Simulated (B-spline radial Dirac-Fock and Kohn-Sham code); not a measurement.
# Form factor and incoherent scattering function of Mt⁹⁵⁺

System: the Mt⁹⁵⁺ ion in the configuration [Ne] 3s2 3p2 (predicted ground configuration).

Method: Dirac-Fock densities. Computed with a B-spline atomic structure program. f₀ is the Fourier transform of the spherical electron density, S the Waller-Hartree incoherent function, and s = sin θ/λ. The electron scattering factor follows from the Mott-Bethe formula f_e = 0.023934 Å⁻¹·(Z − f₀)/s².

```
s (Å⁻¹)      f₀      S  f_e (Å)
      0  14.000  0.000        –
   0.05  13.999  0.002  909.505
    0.1  13.995  0.007  227.386
   0.15  13.988  0.016  101.067
    0.2  13.979  0.028   56.856
   0.25  13.967  0.044   36.392
    0.3  13.952  0.064   25.276
   0.35  13.935  0.087   18.574
    0.4  13.916  0.113   14.223
   0.45  13.894  0.143   11.241
    0.5  13.869  0.176    9.107
    0.6  13.812  0.251    6.328
    0.7  13.745  0.339    4.653
    0.8  13.669  0.439    3.565
    0.9  13.584  0.549    2.819
      1  13.490  0.670    2.286
    1.1  13.387  0.801    1.891
    1.2  13.277  0.939    1.591
    1.4  13.034  1.239    1.172
    1.6  12.765  1.562    0.900
    1.8  12.474  1.902    0.713
      2  12.166  2.251    0.579
    2.5  11.343  3.127    0.374
      3  10.496  3.955    0.262
    3.5   9.675  4.699    0.194
      4   8.912  5.354    0.150
      5   7.623  6.436    0.097
      6   6.634  7.320    0.068
```

f₀ starts at the number of electrons, 14, and has fallen to half at s ≈ 5.63 Å⁻¹. The sum of ⟨r²⟩ over the electrons is 0.07186 bohr². For an ion f_e diverges as s goes to zero, because of the net charge.
